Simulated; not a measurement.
Bk37+, 60 electrons, occupied as [Kr] 4d10 4f14.

All-electron calculation, Dirac Kohn-Sham, PBE, spin-unpolarised, spherical densities, finite nucleus; Fermi nuclear charge, rms radius 5.82 fm (estimated from 0.836 A^(1/3) + 0.57 fm). Program: a radial shooting solver on a logarithmic mesh with Libxc functionals.

Energy parts (eV):
total: -857475.57
kinetic: 1084444.58
electron-nucleus: -2167122.04
Hartree: 238271.76
exchange-correlation: -13069.86

Orbitals (lengths in bohr, moments of r in powers of bohr; r(90%) holds 90 % of the orbital's charge):
orbital,occ.,eigenvalue (eV),r(90%),small-component weight
1s1/2,2,-132962.8,0.0235,1.44e-01
2s1/2,2,-26343.30,0.0827,3.44e-02
2p1/2,2,-25529.39,0.0712,3.46e-02
2p3/2,4,-20527.14,0.0857,2.86e-02
3s1/2,2,-7646.316,0.200,1.19e-02
3p1/2,2,-7268.122,0.192,1.19e-02
3p3/2,4,-6094.348,0.219,1.01e-02
3d3/2,4,-5495.959,0.195,1.00e-02
3d5/2,6,-5264.506,0.202,9.62e-03
4s1/2,2,-2847.403,0.415,4.52e-03
4p1/2,2,-2672.040,0.415,4.43e-03
4p3/2,4,-2348.526,0.464,3.78e-03
4d3/2,4,-2069.821,0.464,3.58e-03
4d5/2,6,-2010.090,0.477,3.43e-03
4f5/2,6,-1645.134,0.463,3.11e-03
4f7/2,8,-1628.233,0.469,3.05e-03

The highest occupied level is 4f7/2 at -1628.2 eV. The electron density at the nucleus is 9.426e+06 e/bohr^3. The density falls to 0.001 e/bohr^3 at r = 1.02 bohr. For comparison, the ionisation energy in NIST's Atomic Spectra Database is 1550 eV (theoretical). In exact Kohn-Sham theory the highest level is minus the ionisation energy, but local and semilocal functionals leave it too shallow, through self-interaction and a potential that decays too fast; potentials with the right tail come closer.

Run time: the calculation behind this took 0.12 s of wall time on one thread (processor not recorded).
